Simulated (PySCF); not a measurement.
C2H6Al2Cl4O2, neutral, multiplicity 1. Atoms are numbered in the order given.

```xyz
16

Al     0.0000     0.0000     1.4019
Al     0.0000     0.0000    -1.4019
O     -1.0879    -0.5340     0.0000
C     -2.1042    -1.5517     0.0000
H     -1.9856    -2.1861     0.9004
H     -3.1056    -1.0780     0.0000
H     -1.9856    -2.1861    -0.9004
Cl     0.6267    -1.7022     2.4864
Cl    -0.6267     1.7022     2.4864
O      1.0879     0.5340     0.0000
C      2.1042     1.5517     0.0000
H      1.9856     2.1861    -0.9004
H      1.9856     2.1861     0.9004
H      3.1056     1.0780     0.0000
Cl     0.6267    -1.7022    -2.4864
Cl    -0.6267     1.7022    -2.4864
```
Charge 0, spin multiplicity 1.

Geometry optimised at PBE-D3(BJ)/def2-SVP. The isomer is the one that the SMILES or the coordinates give; other isomers of the formula were not compared. Other conformers were not sampled.

Computed with M06-2X/def2-SVP (PySCF).

The molecule is in vacuum.

Task: Estimate the frontier levels, gap, dipole moment and polarisability. (An estimate is asked for; the answer gives what the named calculation found.)

Result: 
The highest occupied level is -10.24 eV and the lowest empty level is 0.47 eV. The orbital gap comes out as 10.70 eV. The dipole moment is 0.00 D and the quadrupole, principal values (traceless, Buckingham form, about the centre of nuclear charge) comes out as -19.73, -11.40, 31.13 D·Å. The mean static polarisability is 94.1 bohr³ (13.94 Å³) and the polarisability, principal values is 85.6, 95.0, 101.7 bohr³.
